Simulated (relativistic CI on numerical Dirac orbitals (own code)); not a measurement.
**Lv³⁹⁺: q coefficients and field-shift factors**

Computed by Dirac-Coulomb-Breit CI, separate exchange-only KLI orbitals for each configuration, derivatives by finite differences, unscaled Slater integrals, QED left out (own radial code, finite nucleus).

Configurations in the expansion (outside the closed core [Kr] 4d10 4f14): 5s²5p⁶5d⁹, 5s²5p⁶5d⁸5f, 5s²5p⁵5d¹⁰, 5s²5p⁶5d⁸6s, 5s²5p⁵5d⁹5f, 5s5p⁶5d¹⁰, 5s²5p⁶5d⁷5f6s, 5s²5p⁶5d⁷6s². Levels of other configurations are missing.

With x = (α/α₀)² − 1 an excitation energy changes as ω = ω₀ + qx; K = 2q/ω₀ is the relative enhancement. Terms are leading LS components, so labels can repeat. The field-shift factor is F = δν/δ⟨r²⟩ for the transition from the lowest level.

Lowest level 5s²5p⁶5d⁹ ²D5/2.

| Level | ω₀ (cm⁻¹) | q (cm⁻¹) | K | F (GHz/fm²) |
| --- | --- | --- | --- | --- |
| 5s²5p⁶5d⁹ ²D3/2 | 377656 | 384200 | 2.03 | 199 |
| 5s²5p⁶5d⁸5f ⁴D°5/2 | 1749913 | -10410 | -0.0119 | 427 |
| 5s²5p⁶5d⁸5f ⁴P°3/2 | 1755602 | 22620 | 0.0258 | 442 |
| 5s²5p⁶5d⁸5f ⁴F°7/2 | 1765008 | -5231 | -0.00593 | 434 |
| 5s²5p⁶5d⁸5f ²I°13/2 | 1782810 | -12130 | -0.0136 | 429 |
| 5s²5p⁶5d⁸5f ⁴G°9/2 | 1787889 | -8908 | -0.00997 | 438 |
| 5s²5p⁶5d⁸5f ²F°5/2 | 1789274 | -5321 | -0.00595 | 439 |
| 5s²5p⁶5d⁸5f ⁴H°11/2 | 1798190 | -9167 | -0.0102 | 435 |
| 5s²5p⁶5d⁸5f ²G°7/2 | 1813156 | -7927 | -0.00874 | 441 |
| 5s²5p⁶5d⁸5f ²D°3/2 | 1814888 | -7763 | -0.00855 | 452 |
| 5s²5p⁶5d⁸5f ²H°9/2 | 1829988 | -10950 | -0.012 | 447 |
| 5s²5p⁶5d⁸5f ²P°1/2 | 1834332 | -12860 | -0.014 | 452 |
| 5s²5p⁵5d¹⁰ ²P°3/2 | 1840330 | 300300 | 0.326 | 574 |
| 5s²5p⁶5d⁸5f ⁴I°15/2 | 1864269 | 72190 | 0.0774 | 501 |
| 5s²5p⁶5d⁸5f ²P°1/2 | 1866433 | 74150 | 0.0795 | 498 |
| 5s²5p⁶5d⁸5f ²G°9/2 | 1870151 | 72330 | 0.0773 | 503 |
| 5s²5p⁶5d⁸5f ⁴H°13/2 | 1879301 | 72960 | 0.0776 | 507 |
| 5s²5p⁶5d⁸5f ²F°5/2 | 1881050 | -2863 | -0.00304 | 456 |
| 5s²5p⁶5d⁸5f ²F°7/2 | 1893468 | 72590 | 0.0767 | 508 |
| 5s²5p⁶5d⁸5f ²H°11/2 | 1898086 | 70180 | 0.074 | 517 |
| 5s²5p⁶5d⁸5f ²G°9/2 | 1924263 | 71710 | 0.0745 | 519 |
| 5s²5p⁶5d⁸5f ⁴G°11/2 | 1939707 | 72390 | 0.0746 | 518 |
| 5s²5p⁶5d⁸5f ²D°5/2 | 1941960 | 67160 | 0.0692 | 517 |

At this charge energies of transitions that change n are usually good to better than 1 %, and those within a shell (Δn = 0) to a few per cent.
